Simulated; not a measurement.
Input (B3LYP/def2-TZVPD):

Input:
```yaml
crystal:
  periodic: [false, false, false]
  atoms:
    - {symbol: F, position_ang: [-0.33331621, 1.41870965, 0.76257341]}
    - {symbol: C, position_ang: [-0.15388343, 0.38035234, -0.09532345]}
    - {symbol: F, position_ang: [-0.56553872, 0.80298230, -1.31937120]}
    - {symbol: C, position_ang: [1.22207737, -0.28113622, -0.05316694]}
    - {symbol: O, position_ang: [0.61602590, -1.52262589, 0.38159868]}
    - {symbol: C, position_ang: [-0.71919998, -0.96182148, 0.36467551]}
    - {symbol: H, position_ang: [1.71110999, -0.37338828, -1.02393345]}
    - {symbol: H, position_ang: [1.90247041, 0.13399508, 0.69167015]}
    - {symbol: H, position_ang: [-1.17734831, -0.94590585, 1.35457337]}
    - {symbol: H, position_ang: [-1.36870873, -1.45328921, -0.36103024]}
basis:
  gaussian:
    orbitals: def2-TZVPD
hamiltonian:
  xc: {name: B3LYP}
output: {forces: true}
```

Output:

```
Functional definition: B3LYP
integrals: 0.20 GiB planned
1304 factors; their error is unknown
mean field: 1.90 GiB planned
mean field evaluation 1: about -10654.7196 eV, gradient 5.5e1 eV
mean field evaluation 2: about -10650.9672 eV, gradient 7.1e1 eV
mean field evaluation 4: about -10660.3413 eV, gradient 3.6e0 eV
mean field evaluation 8: about -10660.3617 eV, gradient 4.8e-2 eV
mean field evaluation 16: about -10660.3452 eV, gradient 6.8e-5 eV
mean field -10660.34519626 eV, -391.7604601209 hartree, gradient 2.1e-5 eV, S^2 0.000000; 0 other end points of the search recorded, 0 dependent functions left out
the calculation of the forces begins
reference -10660.34548931 eV, -391.7604708905 hartree; 24, 24 occupied and 243, 243 virtual orbitals, 1304 factors
Total energy: -10660.34548931 eV, -391.7604708905 hartree
Atom 0 at    -0.333316     1.418710     0.762573 Å, force    -0.011145     0.042336     0.017187 eV/Å
Atom 1 at    -0.153883     0.380352    -0.095323 Å, force     0.014411    -0.035619     0.008927 eV/Å
Atom 2 at    -0.565539     0.802982    -1.319371 Å, force    -0.016919     0.027029    -0.034572 eV/Å
Atom 3 at     1.222077    -0.281136    -0.053167 Å, force     0.036761     0.016228    -0.008900 eV/Å
Atom 4 at     0.616026    -1.522626     0.381599 Å, force     0.008156    -0.020160     0.005052 eV/Å
Atom 5 at    -0.719200    -0.961821     0.364676 Å, force    -0.039127    -0.010381     0.007434 eV/Å
Atom 6 at     1.711110    -0.373388    -1.023933 Å, force     0.007858    -0.003127    -0.001388 eV/Å
Atom 7 at     1.902470     0.133995     0.691670 Å, force     0.008150    -0.002355     0.001223 eV/Å
Atom 8 at    -1.177348    -0.945906     1.354573 Å, force    -0.003927    -0.006589     0.003823 eV/Å
Atom 9 at    -1.368709    -1.453289    -0.361030 Å, force    -0.004218    -0.007362     0.001212 eV/Å
Dipole moment:     0.031702    -0.078357     0.019638 e Å
```
